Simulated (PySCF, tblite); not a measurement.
Isomers of C5H13FN2Si, one GFN2-xTB conformer each. Single-point energies are computed at PBE0/pcSseg-1 (PySCF, gas phase, no added dispersion term), electronic only.

Task: Rank them by PBE0/pcSseg-1 energy, lowest first (kJ/mol).
A. `[CH3:1][C@:2]1([CH2:3][CH2:4][F:5])[CH2:6][NH:7][SiH2:8][NH:9]1` with C1–C2–C3–C4 -172°, C2–C3–C4–F5 88°, C1–C2–C6–N7 -143°, C2–C6–N7–Si8 27°, C6–N7–Si8–N9 -17°, N7–Si8–N9–C2 1°
B. `[CH3:1][CH2:2][Si@@H:3]1[NH:4][CH2:5][C@H:6]([CH2:7][F:8])[NH:9]1` with C1–C2–Si3–N4 -178°, C5–C6–C7–F8 63°, C2–Si3–N4–C5 -115°, Si3–N4–C5–C6 -21°, N4–C5–C6–C7 156°, C5–C6–N9–Si3 -35°

Result: B (0.0), A (31.4).

As drawn, the lower has an Si–C bond, which the higher lacks. GFN2-xTB itself gives, in the same order: 48.5, 0.0. GFN2-xTB puts C[C@]1(CCF)CN[SiH2]N1 lowest instead.

Task: Which frontier levels, dipoles and rotational constants go with these structures?

Result: 
| SMILES | HOMO (eV, PBE0/pcSseg-1) | LUMO (eV) | dipole (D) | A, B, C (MHz) |
| --- | --- | --- | --- | --- |
| CC[Si@@H]1NC[C@H](CF)N1 | -6.47 | 0.95 | 1.82 | 3137, 675.0, 596.6 |
| C[C@]1(CCF)CN[SiH2]N1 | -6.34 | 0.64 | 1.63 | 1720, 1212, 945.2 |

Task: What happens when harmonic zero-point energies from GFN2-xTB frequencies are added?

Result: 
```
                 SMILES  ZPE (kJ/mol)  electronic (kJ/mol)  with ZPE (kJ/mol)
CC[Si@@H]1NC[C@H](CF)N1         475.3                  0.0                0.0
  C[C@]1(CCF)CN[SiH2]N1         469.1                 31.4               25.2
```

The zero-point energies span 6.2 kJ/mol. The order is unchanged.

Wall-clock times with 22 atoms in the input: PBE0/pcSseg-1 NMR shielding in PySCF (2 runs), 54 s to 1.9 min each. They ran on one thread of Arm Neoverse V1 or Intel Xeon at 2.5 GHz. Each time covers all that its run computed. The hosts were shared, so the times are rough.
